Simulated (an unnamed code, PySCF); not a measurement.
Process, species as SMILES: CC1=C(F)OC1 [4-fluoro-3-methyl-2H-oxete] + 7 [H][H] (H2) → 4 C (CH4) + F (HF) + O (H2O)
Each molecule is optimised on its own at B3LYP-D3(BJ)/def2-TZVP (unnamed code), one conformer each, not searched for the lowest.

Quantity: energy of full hydrogenation (enthalpy at 298 K, with B3LYP-D3(BJ) rigid-rotor harmonic-oscillator terms from PySCF), in kcal/mol. Correlated levels leave the core frozen unless marked. No spin-orbit coupling. No relativistic terms. CBS(X,Y): correlation extrapolated as X^-3; Hartree-Fock from the larger set. The bracket is a focal-point correction in the basis named.

RI-MP2/CBS(cc-pVTZ,cc-pVQZ)+[CCSD(T)-MP2]/cc-pVTZ (unnamed code) gives -149.7 kcal/mol.

Problem. Another calculation gave -149.7 kcal/mol. Which level was it?
(A) r2SCANh/def2-TZVPD (unnamed code)
(B) B97M-V/def2-TZVPD (unnamed code)
(C) PBE/def2-TZVPD (unnamed code)
(D) wB97X/def2-TZVPD (unnamed code)

Solution. B, B97M-V/def2-TZVPD (unnamed code). The others give -146.3 (r2SCANh), -153.3 (wB97X), -140.4 (PBE) kcal/mol.
